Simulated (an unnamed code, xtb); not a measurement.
One start relaxed at several levels (xtb for GFN2-xTB, else the unnamed code in def2-TZVP; correlated levels with the program's default frozen cores; the unnamed code runs restricted): C2H4OSi (intended: SMILES OC1=C[SiH2]1), every atom displaced at random, sigma 0.10 A.

```xyz
8

O      0.9307     1.2055    -1.4575
C      0.1234     0.4010    -0.3121
C     -0.8471     0.2625     0.4484
Si     0.0261    -0.9347     0.5545
H      0.6436     2.0815    -1.7055
H     -1.6587     0.5425     0.8803
H     -0.3260    -2.3243    -0.2185
H      1.1081    -1.2340     1.8105
```
Charge 0, spin multiplicity 1.

MP2 started from a stationary point reached with PBE0/def2-TZVP. Bonds are judged by distance (1.2 times the sum of covalent radii, 1.32 for bridging hydrogen, 1.5 where pieces are held stiffly; atoms across a flat four-ring of two O, N, S or halogen bridges, and doubly bridged s-block atoms, are not joined).

```
level     first stationary point  lowering from it (kcal/mol)  final structure  point group  C–C bonds (Å)  C–O bonds (Å)  C–Si bonds (Å)  lowest mode (cm⁻¹)  rough cost (core-s, shared machine)
--------  ----------------------  ---------------------------  ---------------  -----------  -------------  -------------  --------------  ------------------  -----------------------------------
GFN2-xTB                 minimum                          0.0       same bonds           Cs          1.345          1.341  1.857 to 1.864                 295                                    -
PBE                      minimum                          0.0       same bonds           Cs          1.344          1.346  1.817 to 1.829                 327                                  100
PBE0                     minimum                          0.0       same bonds           Cs          1.335          1.333  1.802 to 1.812                 343                                  200
MP2                      minimum                          0.0       same bonds           Cs          1.345          1.345  1.806 to 1.822                 336       400 (from a pre-relaxed start)
```

GFN2-xTB: Another start of this set ends 47.7 kcal/mol lower at this level (C#C[SiH2]O; Cs).
PBE: Another start of this set ends 31.6 kcal/mol lower at this level (O=C=C[SiH3]; Cs).
PBE0: Another start of this set ends 32.7 kcal/mol lower at this level (C#C[SiH2]O; Cs).
MP2: Another start of this set ends 45.0 kcal/mol lower at this level (C#C[SiH2]O; Cs).
